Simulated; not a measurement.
Results of a calculation; reference values are marked as such.
All-electron atom: Hs3.75+ in [Rn] 5f14 7s(up 0.5, down 0.5) 6d(up 3, down 0.25) (fractional occupations, a model configuration). Level of theory: scalar-relativistic Kohn-Sham, r2SCAN, spin-polarised, spherical densities, finite nucleus; meta-GGA in the generalised Kohn-Sham scheme; Fermi nuclear charge, rms radius 5.97 fm (estimated from 0.836 A^(1/3) + 0.57 fm) (a radial shooting solver on a logarithmic mesh with Libxc functionals).

Normalised radial functions P(r) = r R(r), r in bohr:

r         6p down  5f down    7s up
0.00136    0.0080   0.0000   0.0645
0.001843   0.0126   0.0000   0.0720
0.002518   0.0201   0.0000   0.0779
0.003412   0.0314   0.0000   0.0798
0.004624   0.0482   0.0000   0.0753
0.006317   0.0734   0.0001   0.0607
0.008562   0.1069   0.0003   0.0336
0.0116     0.1483   0.0008  -0.0071
0.01585    0.1921   0.0022  -0.0579
0.02148    0.2187   0.0063  -0.1011
0.02912    0.2001   0.0168  -0.1119
0.03978    0.1002   0.0436  -0.0614
0.05391   -0.0780   0.1019   0.0463
0.07306   -0.2573   0.2148   0.1464
0.09981   -0.2683   0.3993   0.1224
0.1353     0.0016   0.6036  -0.0602
0.1833     0.3518   0.6945  -0.2137
0.2505     0.3114   0.4671  -0.0723
0.3394    -0.2261  -0.1307   0.2390
0.46      -0.5896  -0.8442   0.2299
0.6235    -0.1486  -1.2315  -0.1966
0.8518     0.7126  -1.1014  -0.4468
1.154      1.0751  -0.6939  -0.0828
1.564      0.7961  -0.3146   0.5366
2.137      0.3362  -0.0952   0.8085
2.897      0.0827  -0.0187   0.5750
3.926      0.0105  -0.0021   0.2172
5.363      0.0005  -0.0001   0.0374
7.269      0.0000  0.0000   0.0027

6p down: eigenvalue -88.394 eV, 4 radial nodes at r = 0.0477, 0.135, 0.303, 0.658 bohr, <r> = 1.27 bohr, 90 % of the charge inside 1.80 bohr. 5f down: eigenvalue -85.673 eV, 1 radial node at r = 0.321 bohr, <r> = 0.795 bohr, 90 % of the charge inside 1.21 bohr. 7s up: eigenvalue -41.776 eV, 6 radial nodes at r = 0.0111, 0.0479, 0.124, 0.269, 0.550, 1.20 bohr, <r> = 2.27 bohr, 90 % of the charge inside 3.20 bohr.

Time and hardware: the calculation behind this took 0.42 s (wall time) on one thread (processor not recorded).
